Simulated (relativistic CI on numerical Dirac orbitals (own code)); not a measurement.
## Electric-dipole transitions in Bk LXIX

Computed by Dirac-Coulomb-Breit CI, KLI orbitals optimised for each configuration, model QED (radiative potential, 1s self-energy scaled to tabulated hydrogen-like ionisation energies), unscaled Slater integrals (own radial code, finite nucleus).

CI space (outside the closed core [Ar]): 3d10 4s, 3d10 4p, 3d10 4d, 3d10 4f, 3d10 5s, 3d10 5p, 3d10 5d, 3d10 5f, 3d10 5g, 3d9 4p2, 3d9 4s2, 3d8 4s 4p2, 3d10 6s, 3d9 4p 4d, 3d10 6p, 3d10 6d. Levels of other configurations are missing.

| λ vac (Å) | Lower | Upper | A (s⁻¹) | log gf | S velocity/length |
| --- | --- | --- | --- | --- | --- |
| 6.2729 | 3d10 4p 2P°_3/2 [3] | 3d10 5d 2D_5/2 [12] | 2.97e+13 | 0.02 | 1.00 |
| 6.6880 | 3d10 4d 2D_3/2 [4] | 3d10 5f 2F°_5/2 [13] | 5.54e+13 | 0.35 | 0.99 |
| 6.9571 | 3d10 4d 2D_5/2 [5] | 3d10 5f 2F°_7/2 [14] | 6.01e+13 | 0.54 | 0.99 |
| 7.7375 | 3d10 4f 2F°_5/2 [6] | 3d10 5g 2G_7/2 [15] | 1.04e+14 | 0.87 | 0.99 |
| 7.8344 | 3d10 4f 2F°_7/2 [7] | 3d10 5g 2G_9/2 [16] | 1.06e+14 | 0.99 | 0.99 |
| 8.0632 | 3d10 4p 2P°_3/2 [3] | 3d10 5s 2S_1/2 [8] | 3.80e+13 | -0.13 | 1.00 |
| 8.2307 | 3d10 4d 2D_5/2 [5] | 3d10 5p 2P°_3/2 [10] | 1.10e+13 | -0.35 | 1.03 |
| 8.9389 | 3d10 4d 2D_3/2 [4] | 3d10 5p 2P°_1/2 [9] | 2.03e+13 | -0.31 | 1.00 |
| 12.021 | 3d10 5p 2P°_3/2 [10] | 3d10 6d 2D_5/2 [24] | 7.67e+12 | 0.00 | 0.99 |
| 15.668 | 3d10 5d 2D_5/2 [12] | 3d10 6p 2P°_3/2 [22] | 5.22e+12 | -0.11 | 1.00 |
| 15.758 | 3d10 5p 2P°_3/2 [10] | 3d10 6s 2S_1/2 [18] | 1.41e+13 | 0.02 | 1.00 |
| 17.227 | 3d10 5d 2D_3/2 [11] | 3d10 6p 2P°_1/2 [20] | 8.97e+12 | -0.10 | 1.00 |
| 18.506 | 3d9 4p2 2D_3/2 [25] | 3d9 4p 4d 2D°_3/2 [71] | 8.92e+12 | 0.26 | 1.00 |
| 18.520 | 3d9 4p2 2D_5/2 [21] | 3d9 4p 4d 2D°_5/2 [44] | 9.31e+12 | 0.46 | 1.00 |
| 18.565 | 3d9 4p2 2D_5/2 [31] | 3d9 4p 4d 2F°_7/2 [95] | 3.46e+12 | 0.16 | 0.95 |
| 18.634 | 3d9 4p2 2D_5/2 [21] | 3d9 4p 4d 2F°_7/2 [41] | 9.04e+12 | 0.58 | 1.01 |
| 18.652 | 3d9 4p2 2D_3/2 [25] | 3d9 4p 4d 2F°_5/2 [70] | 9.15e+12 | 0.46 | 1.01 |
| 18.659 | 3d9 4p2 2F_5/2 [47] | 3d9 4p 4d 2G°_7/2 [129] | 5.83e+12 | 0.39 | 0.95 |
| 18.673 | 3d9 4p2 2D_5/2 [21] | 3d9 4p 4d 2P°_3/2 [40] | 8.98e+12 | 0.27 | 1.01 |
| 18.674 | 3d9 4p2 4D_7/2 [26] | 3d9 4p 4d 2G°_9/2 [83] | 2.77e+12 | 0.16 | 0.99 |
| 18.719 | 3d9 4p2 2F_7/2 [33] | 3d9 4p 4d 2G°_9/2 [93] | 6.03e+12 | 0.50 | 0.96 |
| 18.752 | 3d10 4p 2P°_1/2 [2] | 3d10 4d 2D_3/2 [4] | 6.89e+12 | 0.16 | 1.01 |
| 18.757 | 3d9 4p2 2G_7/2 [45] | 3d9 4p 4d 2H°_9/2 [126] | 7.51e+12 | 0.60 | 0.96 |
| 18.773 | 3d9 4p2 4D_7/2 [26] | 3d9 4p 4d 4P°_5/2 [81] | 5.15e+12 | 0.21 | 1.01 |
| 18.780 | 3d9 4p2 2G_9/2 [29] | 3d9 4p 4d 2H°_11/2 [86] | 7.49e+12 | 0.68 | 0.96 |
| 18.873 | 3d9 4p2 2G_9/2 [29] | 3d9 4p 4d 2G°_9/2 [83] | 2.91e+12 | 0.19 | 1.03 |
| 20.908 | 3d10 4s 2S_1/2 [1] | 3d10 4p 2P°_3/2 [3] | 5.31e+12 | 0.14 | 1.00 |
| 37.908 | 3d9 4p2 2F_7/2 [61] | 3d9 4p 4d 4F°_9/2 [114] | 1.34e+12 | 0.46 | 0.93 |
| 38.115 | 3d10 4d 2D_3/2 [4] | 3d10 4f 2F°_5/2 [6] | 7.48e+11 | -0.01 | 1.02 |
| 38.318 | 3d9 4p2 4F_9/2 [60] | 3d9 4p 4d 4G°_11/2 [112] | 1.74e+12 | 0.66 | 0.95 |
| 39.107 | 3d10 5p 2P°_1/2 [9] | 3d10 5d 2D_3/2 [11] | 2.16e+12 | 0.30 | 1.01 |
| 39.196 | 3d10 4p 2P°_3/2 [3] | 3d10 4d 2D_5/2 [5] | 9.97e+11 | 0.14 | 1.02 |
| 39.319 | 3d9 4p2 4D_7/2 [26] | 3d9 4p 4d 4F°_9/2 [50] | 9.14e+11 | 0.33 | 0.99 |
| 39.457 | 3d9 4p2 2F_7/2 [33] | 3d9 4p 4d 2G°_9/2 [58] | 6.63e+11 | 0.19 | 0.91 |
| 39.660 | 3d9 4p2 2G_7/2 [45] | 3d9 4p 4d 2H°_9/2 [75] | 8.60e+11 | 0.31 | 0.92 |
| 39.698 | 3d9 4p2 2G_9/2 [29] | 3d9 4p 4d 2H°_11/2 [52] | 8.57e+11 | 0.39 | 0.92 |
| 43.501 | 3d10 5s 2S_1/2 [8] | 3d10 5p 2P°_3/2 [10] | 1.58e+12 | 0.25 | 1.01 |
| 46.731 | 3d10 4d 2D_5/2 [5] | 3d10 4f 2F°_7/2 [7] | 4.38e+11 | 0.06 | 1.03 |
| 70.342 | 3d10 6p 2P°_1/2 [20] | 3d10 6d 2D_3/2 [23] | 8.29e+11 | 0.39 | 1.01 |
| 78.304 | 3d10 6s 2S_1/2 [18] | 3d10 6p 2P°_3/2 [22] | 5.96e+11 | 0.34 | 1.02 |
| 80.597 | 3d10 5p 2P°_3/2 [10] | 3d10 5d 2D_5/2 [12] | 3.26e+11 | 0.28 | 1.00 |
| 82.774 | 3d10 5d 2D_3/2 [11] | 3d10 5f 2F°_5/2 [13] | 2.59e+11 | 0.20 | 1.00 |
| 101.67 | 3d10 5d 2D_5/2 [12] | 3d10 5f 2F°_7/2 [14] | 1.51e+11 | 0.27 | 1.00 |
| 143.76 | 3d10 6p 2P°_3/2 [22] | 3d10 6d 2D_5/2 [24] | 1.29e+11 | 0.38 | 1.01 |
| 188.62 | 3d10 5f 2F°_7/2 [14] | 3d10 5g 2G_9/2 [16] | 1.48e+10 | -0.10 | 0.96 |

Terms are leading LS components. Brackets give the number of a level in order of energy, since labels repeat. The list gives strong lines, with weight on those to low levels, among the lowest 147 of 358 levels, so that lines to higher ones, which can be the strongest, are missing. Levels whose partners in the same complex of configurations lie outside the list can be far off, and so can their lines. Rates are taken at the computed energies, electric ones in the length gauge. A velocity-to-length ratio far from 1 marks an uncertain rate.

At this charge energies of transitions that change n are usually good to better than 1 %, and those within a shell (Δn = 0) to a few per cent.

LS names give the leading component of a level, which can be under half, so a name can repeat, a term be missing and a line seem to break the LS rules.

Time and hardware: the run behind this took 0.58 s on one thread (processor not recorded).
